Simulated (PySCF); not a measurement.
C₂H₆S, charge +1, doublet, at a GFN2-xTB geometry (a state made from the parent by changing its charge; the spin is typed, not shown lowest).

Here is a job for PySCF.
```python
from pyscf import gto, scf, dft

mol = gto.M(
    atom='''
C     1.28089259    0.21169350    0.68335560
S     0.01499802    0.28322653   -0.56655118
C    -1.30390679   -0.64629964    0.18600725
H     1.54226619   -0.82365746    0.90480822
H     2.15771555    0.74065689    0.31689816
H     0.93231569    0.67887698    1.60539170
H    -0.98486767   -1.67128238    0.37976291
H    -2.15303809   -0.65232660   -0.49358934
H    -1.59627479   -0.19625504    1.13537012
''',
    basis='def2-sv(p)',
    charge=1,
    spin=1,
    verbose=4,
)

mf = dft.UKS(mol)
mf.xc = 'blyp'
mf.kernel()
```

**Question.** What Mulliken (on the basis functions themselves) charges in atom order does PySCF with BLYP/def2-SV(P) give?

**Answer.** C1 -0.34, S2 0.42, C3 -0.34, H4 0.21, H5 0.21, H6 0.21, H7 0.21, H8 0.21, H9 0.21

**Question.** Give the HOMO energy at the level BLYP/def2-SV(P).

**Answer.** -13.28 eV

**Question.** What is the computed number of basis functions (BLYP/def2-SV(P))?

**Answer.** 58

**Question.** What total energy does BLYP/def2-SV(P) give?

**Answer.** -477.4381 Eh

**Question.** Estimate the <S^2> that BLYP/def2-SV(P) returns for this input.

**Answer.** 0.752

These values belong to the state on which the SCF converged, which isn't shown to be the lowest.
